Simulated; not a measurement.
`C[S][Sn][F]`, relaxed with RKS PBE-D4/def2-SVP from a rough embedded geometry. The force threshold is 0.03 eV/Å; the program also tests the step.

Charge 0, multiplicity 1. Sn: def2 effective core potential.

Start:

```xyz
7

C     0.907    0.214   -0.236
S     0.008    1.243    0.878
Sn   -2.119    0.268    0.289
F    -2.114   -1.700    0.690
H     0.787   -0.853   -0.042
H     0.547    0.375   -1.342
H     1.984    0.453   -0.237
```

How much energy does the relaxation release, and in how many steps? (An estimate is asked.)

The program gave: 0.71 eV, in 10 steps, 1 of them rejected.

Which bonds change most? (Best estimate.)

The calculation gave: C1–S2 from 1.764 to 1.837 Å; C1–H6 from 1.174 to 1.107 Å; S2–Sn3 from 2.413 to 2.471 Å; C1–H5 from 1.091 to 1.108 Å.

Give the relaxed structure. (Estimate.)

The calculation gave: 
```xyz
7

C     0.842    0.155   -0.344
S    -0.235    1.481    0.332
Sn   -2.248    0.222    1.017
F    -1.547   -1.558    0.436
H     0.339   -0.829   -0.262
H     1.059    0.383   -1.405
H     1.790    0.146    0.227
```
